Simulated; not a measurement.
No4.25+, 97.75 electrons, occupied as [Xe] 4f14 5d10 5f(up 6.5, down 6.5) 6p6 6s(up 0.5, down 0.25) (fractional occupations, a model configuration).

Method: scalar-relativistic Kohn-Sham, LDA (Slater exchange, Perdew-Wang correlation), spin-polarised, spherical densities, finite nucleus; Fermi nuclear charge, rms radius 5.9 fm (estimated from 0.836 A^(1/3) + 0.57 fm); computed with a radial shooting solver on a logarithmic mesh with Libxc functionals.

Energy parts (eV):
part                       energy
total                  -993696.14
kinetic                1227473.47
electron-nucleus      -2565741.43
Hartree                 359604.70
exchange-correlation    -15032.89

Orbitals (lengths in bohr, moments of r in powers of bohr; <r^-3> diverges for s and p1/2; r(90%) holds 90 % of the orbital's charge):
orbital,occ.,eigenvalue (eV),<r^2>,<r^-3>,r(90%)
1s up,1,-149884.8,0.0001929,-,0.0218
1s down,1,-149884.8,0.0001929,-,0.0218
2s up,1,-29246.56,0.002841,-,0.0766
2s down,1,-29246.54,0.002841,-,0.0766
2p up,3,-23305.27,0.002707,74660,0.0770
2p down,3,-23305.25,0.002707,74660,0.0770
3s up,1,-7655.294,0.01827,-,0.186
3s down,1,-7655.280,0.01827,-,0.186
3p up,3,-6043.653,0.02053,18870,0.199
3p down,3,-6043.639,0.02053,18870,0.199
3d up,5,-4861.398,0.01727,1885,0.188
3d down,5,-4861.383,0.01727,1885,0.188
4s up,1,-2097.418,0.08253,-,0.386
4s down,1,-2097.397,0.08253,-,0.386
4p up,3,-1573.281,0.09953,5237,0.427
4p down,3,-1573.258,0.09953,5237,0.427
4d up,5,-1123.034,0.1074,486.1,0.451
4d down,5,-1123.009,0.1074,486.1,0.451
4f up,7,-673.2003,0.1006,112.7,0.451
4f down,7,-673.1759,0.1006,112.7,0.451
5s up,1,-525.7038,0.3322,-,0.768
5s down,1,-525.6619,0.3322,-,0.768
5p up,3,-355.8279,0.4323,1385,0.881
5p down,3,-355.7759,0.4322,1386,0.881
5d up,5,-199.8083,0.5789,108.6,1.04
5d down,5,-199.7291,0.5786,108.7,1.04
6s up,0.5,-114.6355,1.547,-,1.67
6s down,0.25,-114.4537,1.548,-,1.67
6p up,3,-73.6452,2.374,231.2,2.08
6p down,3,-73.4954,2.378,230.7,2.08
5f up,6.5,-57.5624,1.139,14.42,1.53
5f down,6.5,-57.4338,1.139,14.43,1.53

The highest occupied level is 5f down at -57.434 eV. The density falls to 0.001 e/bohr^3 at r = 3.08 bohr. The electron density at the nucleus is 1.628e+07 e/bohr^3 (large components only). Summed over all electrons, <r^2> = 42.86 bohr^2, which gives a Langevin (diamagnetic) susceptibility term of -33.9 x 10^-6 cm^3/mol. Spin moment in Bohr magnetons: 0.25.

The calculation behind this took 0.67 s of wall time on one thread (processor not recorded).
